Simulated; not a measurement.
Tuning the range parameter of LC-ωPBE so that −HOMO meets the ionisation energy; basis def2-SVP. System: NiCl2(CO)2 (NiC2Cl2O2). Total charge 0; triplet. Geometry: B3LYP-D4/def2-SVP. The ionised state is a quartet, and HOMO is the level of the spin that leaves.

Geometry of the triplet:

```xyz
7

Ni   -0.4719    0.1465   -0.3877
Cl    0.2778    0.2046   -2.4415
Cl   -2.3159    0.4235    0.7535
C    -0.0474   -1.6261    0.3612
O     0.0267   -2.6803    0.7530
C     0.8938    1.3657    0.3416
O     1.6369    2.1662    0.6198
```

At PBE0-D4/def2-TZVP a singlet of charge 0 lies 0.27 eV below the triplet, each at its own geometry.

| ω (1/bohr) | HOMO (eV) | LUMO (eV) | vertical IE (eV) | HOMO + IE (eV) |
| --- | --- | --- | --- | --- |
| 0.1 | -7.59 | -4.16 | 9.19 | 1.61 |
| 0.15 | -8.22 | -3.62 | 9.30 | 1.08 |
| 0.2 | -8.78 | -3.18 | 9.45 | 0.67 |
| 0.3 | -9.67 | -2.43 | 9.80 | 0.12 |

Where does the tuning condition hold?

Not within the range that was run.

Run times: 8 timed runs behind this (inputs of 7 atoms) took 6.5 to 11 s of wall time each (median 8.5 s), on 4 threads of Arm Neoverse V1. The hosts were shared, so the times are rough. The program was a development build.
